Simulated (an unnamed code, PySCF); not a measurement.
Molecule: H₄O₂, charge 1, multiplicity 2. 
Structure (B3LYP-D3(BJ)/def2-TZVP (unnamed code) minimum search):
```xyz
6

O     -1.1516    -0.0702     0.1397
H     -0.0897    -0.0508    -0.0059
H     -1.4965     0.6298     0.7235
H     -1.5405    -0.9373     0.3526
O      1.3123     0.1595    -0.1707
H      1.8413    -0.3556    -0.8223
```
Charge +1, spin multiplicity 2.

PBE beside other levels, property by property. Valence correlation only, unless marked. Open shells are spin-unrestricted. No spin-orbit coupling. Non-relativistic. CBS(X,Y): correlation extrapolated as X^-3; Hartree-Fock from the larger set. [CCSD(T)-MP2]/basis is that difference in the basis named. Vertical energies are electronic, to the SCF solution reached for that spin. Anions need diffuse functions, of which def2-TZVPD holds fewer than the aug- sets. The coupled-cluster column (unnamed code) is a level with limits of its own: RI-MP2/CBS(aug-cc-pVTZ,aug-cc-pVQZ)+[CCSD(T)-MP2]/aug-cc-pVTZ.

| property | r2SCAN-D4/def2-TZVPD (unnamed code + dftd4) | PBE0/def2-TZVPD (unnamed code) | M06-2X/def2-TZVPD (PySCF) | coupled cluster |
|---|---|---|---|---|
| vertical electron affinity to the singlet (eV) | 8.45 | 8.43 | 8.57 | 8.66 |
| vertical ionisation energy to the triplet (eV) | 19.79 | 19.95 | 20.12 | 20.15 |

Problem. What does PBE/def2-TZVPD (unnamed code) give for each property, and on which side of coupled cluster does it fall?

Solution. 
- vertical electron affinity to the singlet: PBE lies 0.08 eV above coupled cluster; PBE gives 8.74 eV.
- vertical ionisation energy to the triplet: PBE lies 0.47 eV below coupled cluster; PBE gives 19.68 eV.
